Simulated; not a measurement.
Values are calculated unless marked as measured or tabulated.
Species: the ruthenium ion Ru6+. Configuration: [Ar] 3d10 4s2 4p(1/2: 2, 3/2: 3) 4d(3/2: 3, 5/2: 0) (not the ground configuration).

Level of theory: Dirac Kohn-Sham, PBE, spin-unpolarised, spherical densities, finite nucleus; Fermi nuclear charge, rms radius 4.4809 fm (a radial shooting solver on a logarithmic mesh with Libxc functionals).

Energy parts (hartree):
| part | energy |
|---|---|
| total | -4521.14851 |
| kinetic | 4705.41509 |
| electron-nucleus | -10808.28330 |
| Hartree | 1712.26260 |
| exchange-correlation | -130.54290 |

Orbitals (lengths in bohr, moments of r in powers of bohr):
| orbital | occ. | eigenvalue (hartree) | <r^4> | small-component weight |
|---|---|---|---|---|
| 1s1/2 | 2 | -809.2436 | 5.909e-06 | 2.58e-02 |
| 2s1/2 | 2 | -119.3199 | 0.001074 | 5.35e-03 |
| 2p1/2 | 2 | -110.5223 | 0.0007076 | 5.35e-03 |
| 2p3/2 | 4 | -105.7103 | 0.0008011 | 5.16e-03 |
| 3s1/2 | 2 | -23.83693 | 0.05284 | 1.46e-03 |
| 3p1/2 | 2 | -20.42395 | 0.05358 | 1.41e-03 |
| 3p3/2 | 4 | -19.60530 | 0.05927 | 1.36e-03 |
| 3d3/2 | 4 | -13.56859 | 0.05752 | 1.24e-03 |
| 3d5/2 | 6 | -13.40876 | 0.05940 | 1.23e-03 |
| 4s1/2 | 2 | -6.02102 | 1.734 | 3.76e-04 |
| 4p1/2 | 2 | -4.95732 | 2.294 | 3.33e-04 |
| 4p3/2 | 3 | -4.81551 | 2.501 | 3.22e-04 |
| 4d3/2 | 3 | -3.14221 | 5.174 | 2.35e-04 |
| 4d5/2 | 0 | -3.12166 | 5.299 | 2.32e-04 |

The highest occupied level is 4d3/2 at -85.504 eV. The density falls to 0.001 e/bohr^3 at r = 2.70 bohr.

Timing: the calculation behind this took 0.15 s of wall time on one thread (processor not recorded).
